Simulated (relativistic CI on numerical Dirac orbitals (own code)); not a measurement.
## Slater and spin-orbit integrals, At⁸⁰⁺

Calculated at this level of theory: Dirac-Coulomb-Breit CI, KLI orbitals optimised for each configuration, model QED, unscaled Slater integrals (own radial code, finite nucleus).

Slater integrals F^k, G^k are unscaled and averaged over j, outside the closed core 1s2; ζ comes from projecting the Hamiltonian with its Breit term on Σ l·s of the shell.

- 2s2 2p: ζ(2p) = 1.5035e+07 cm⁻¹; <r>(2p) = 0.05551, <r^2>(2p) = 0.003781 (bohr units).
- 2s 2p2: F^2(2p,2p) = 1.6717e+06, G^1(2s,2p) = 1.8239e+06, ζ(2p) = 1.5012e+07 cm⁻¹; <r>(2s) = 0.06139, <r^2>(2s) = 0.004512, <r>(2p) = 0.05553, <r^2>(2p) = 0.003783 (bohr units).
- 2p3: F^2(2p,2p) = 1.6702e+06, ζ(2p) = 1.499e+07 cm⁻¹; <r>(2p) = 0.05558, <r^2>(2p) = 0.00379 (bohr units).

Averages of the first 10 configurations, taken without configuration mixing, which lowers the lowest level and can move excited configurations by several eV; other configurations of the list can lie among them:

```csv
Configuration,Parity,States,Average energy above the lowest level (eV)
2s2 2p,odd,6,1867.9
2s 2p2,even,30,4047.7
2p3,odd,20,6303.3
2s2 3s,even,2,14819.5
2p2 3s,even,30,19173.8
2p2 3p,odd,90,19819.2
2s2 3p,odd,6,15480.9
2p2 3d,even,150,20286.7
2s2 3d,even,10,15947.6
2s 2p 3s,odd,24,16958.6
```

Time and hardware: the calculation behind this needed 0.83 s (wall time) on one thread (processor not recorded).
